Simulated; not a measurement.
Gas-phase electronic energies from the program, PBE0-D4/def2-TZVP geometries. CCSD(T)/CBS is the MP2 limit (def2-TZVPP, def2-QZVPP) plus CCSD(T) − MP2 in def2-TZVPP, frozen cores. DFT in def2-TZVPP. B3LYP here is the variant with VWN-RPA as its local correlation; programs differ in this. For Ge outer-core shells are correlated without core-valence functions, which leaves a few kJ/mol of doubt a bond. Scalar relativity is left out up to krypton. One conformer a species, not always the lowest.

Consider the cleavage of the Si–Ge bond: `[SiH3][SiH2][GeH2][GeH2][GeH2][SiH3]` + `O=C(O)O` → `O=C(O)O[SiH2][SiH3]` + `[SiH3][GeH2][GeH2][GeH3]`.

`[SiH3][SiH2][GeH2][GeH2][GeH2][SiH3]`:

```xyz
20

Si    0.076    2.304   -1.409
Si   -1.583    1.946    0.200
Ge   -0.839    0.539    1.974
Ge   -0.960   -1.800    1.338
Ge    0.164   -2.140   -0.785
Si    2.355   -1.221   -0.670
H     0.435    1.033   -2.092
H     1.295    2.858   -0.763
H    -0.403    3.270   -2.435
H    -1.993    3.267    0.755
H    -2.778    1.327   -0.438
H     0.616    0.888    2.338
H    -1.703    0.776    3.228
H    -2.437   -2.222    1.234
H    -0.291   -2.669    2.421
H     0.229   -3.642   -1.123
H    -0.657   -1.446   -1.887
H     3.208   -2.096    0.178
H     2.970   -1.100   -2.018
H     2.298    0.127   -0.044
```

`O=C(O)O`:

Cartesian coordinates in Å:
```
O -0.437 1.237 -0.116
C -0.039 0.110 -0.010
O 0.321 -0.681 -1.018
O 0.115 -0.552 1.133
H 0.196 -0.167 -1.824
H -0.155 0.053 1.835
```

`O=C(O)O[SiH2][SiH3]`:

Cartesian coordinates in Å:
```
O -1.119 -1.261 0.084
C -0.819 -0.869 1.186
O -0.994 -1.562 2.308
O -0.271 0.301 1.445
Si 0.006 1.336 0.118
Si 1.076 0.207 -1.631
H -1.394 -2.402 2.050
H -1.300 1.913 -0.290
H 0.839 2.397 0.732
H 1.878 -0.911 -1.069
H 0.097 -0.304 -2.619
H 2.003 1.153 -2.314
```

`[SiH3][GeH2][GeH2][GeH3]`:

```xyz
14

Si    0.678    1.661    1.624
Ge    0.880    1.244   -0.708
Ge   -0.826   -0.332   -1.410
Ge   -0.717   -2.326   -0.037
H     1.690    2.647    2.088
H    -0.681    2.188    1.922
H     0.869    0.388    2.369
H     2.265    0.639   -1.012
H     0.752    2.555   -1.506
H    -0.637   -0.705   -2.893
H    -2.214    0.317   -1.257
H     0.698   -2.924   -0.092
H    -1.036   -1.965    1.424
H    -1.721   -3.388   -0.513
```

| level | ΔE (kJ/mol) | difference from CCSD(T)/CBS |
| --- | --- | --- |
| PBE-D4 | -25.4 | 17.5 |
| r2SCAN-D4 | -41.8 | 1.1 |
| PBE0-D4 | -28.7 | 14.2 |
| B3LYP-D4 | -43.7 | -0.8 |
| ωB97M-V | -47.9 | -5.0 |
| B2PLYP | -54.1 | -11.2 |
| r2SCAN | -44.9 | -2.0 |
| PBE0 | -37.2 | 5.7 |
| HF/def2-TZVPP | -76.8 | -33.9 |
| MP2/def2-TZVPP | -43.5 | -0.6 |
| SCS-MP2/def2-TZVPP | -52.3 | -9.4 |
| CCSD(T)/def2-TZVPP | -43.8 | -0.9 |
| HF/def2-QZVPP | -80.1 | -37.2 |
| MP2/def2-QZVPP | -44.2 | -1.3 |
| MP2/CBS(def2) | -42.7 | 0.2 |
| CCSD/CBS(def2) | -47.1 | -4.2 |
| CCSD(T)/CBS | -42.9 | 0 |

Largest T1 diagnostic among the species: 0.015.

The D4 term adds +13.3 kJ/mol with B3LYP and +8.5 kJ/mol with PBE0; it sums over pairs of atoms, weighted by their polarisabilities, and B3LYP, whose exchange is more repulsive, gets the larger term. In def2-TZVPP, CCSD(T) changes the Hartree–Fock value by +33.0 kJ/mol (the triples alone add +4.1 kJ/mol) and MP2 changes it by +33.3 kJ/mol. From PBE to PBE0 (25 % exact exchange), in def2-TZVPP and without D4, ΔE moves by −3.4 kJ/mol.

CCSD(T)/CBS has its own doubt, a few kJ/mol and more with outer-core shells, so smaller differences from it don't rank the levels.

Wall-clock times of runs on species here (6 to 20 atoms): PBE0-D4/def2-TZVPP single point (4 runs), 1.4 to 8 s each on 2 to 6 threads, plus one NVIDIA H100 GPU for 3 of the runs; r2SCAN-D4/def2-TZVPP single point (4 runs), 2.5 to 3.9 s each on 2 to 6 threads, plus one NVIDIA H100 GPU for 3 of the runs; B97M-V/def2-TZVPP single point (3 runs), 2.7 to 6.5 s each on 2 to 6 threads, plus one NVIDIA H100 GPU for 2 of the runs; wB97M-V/def2-TZVPP single point (4 runs), 3.4 to 10 s each on 2 to 6 threads, plus one NVIDIA H100 GPU for 3 of the runs; CCSD(T)/def2-TZVPP single point (4 runs), 4 to 29 s each on 2 to 6 threads, plus one NVIDIA H100 GPU for 3 of the runs; PBE0-D4/def2-TZVP vibrational analysis (2 runs), 41 s to 2.6 min each on 2 to 3 threads, plus one NVIDIA H100 GPU for one of the runs. They ran on AMD EPYC 7R13 or Arm Neoverse V2 (where recorded). Some hosts and some GPUs were shared, so the times are rough. The program was a development build.
